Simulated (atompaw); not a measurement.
**Pseudopotential generation for phosphorus: PAW (atompaw), PBEsol, scalar-relativistic.**

```
Element                 : P
Generator               : atompaw 4.2.0.5
Type                    : PAW
Functional              : PBEsol
Relativity              : scalar-relativistic
Frozen core             : [Ne]
Valence charge          : 5
Reference configuration : 3s2 3p3
Partial waves           : 3s (bound): rc 1.90 bohr; 3s channel at 0.2 Ry: rc 1.90 bohr; 3p (bound): rc 1.80 bohr; 3p channel at 4.6 Ry: rc 1.90 bohr; 3d channel at 0.05 Ry: rc 1.90 bohr
Local potential         : bessel scheme, radius 1.80 bohr
Core correction         : smooth core density matched at 1.55 bohr
Augmentation charge     : besselshape compensation charge, radius 1.65 bohr; PAW radius 1.90 bohr; waves and projectors: custom rrkj vanderbiltortho
```

Calculated quality:

| Item | Value |
| --- | --- |
| Cutoffs needed | 12 Ry and 21 Ry (the cutoffs (Ry, on a coarse ladder) from which the occupation-weighted sum of valence levels, in a spherical-Bessel basis at the reference potential, stays within 10 and 1 mRy of its value at 400 Ry) |
| Ghost test | no extra level below or beside the all-electron valence levels (s, p, d, f tested) (spherical-Bessel basis up to 400 Ry, 20 bohr box) |
| Lowest eigenvalue of the overlap operator | 0.45 (s channel) |
| Overlap eigenvalues printed by atompaw (projector basis) | 0.109, 0.267, 6.49, 10.1, 76.4 |
| Warning | the pseudo core plus compensation charge is negative at some radii, so no UPF file was written |
| Share of each valence orbital outside the PAW sphere | 3s 44 %, 3p 63 % |

Generation and tests took about 2.4 s on one core of a shared server CPU.
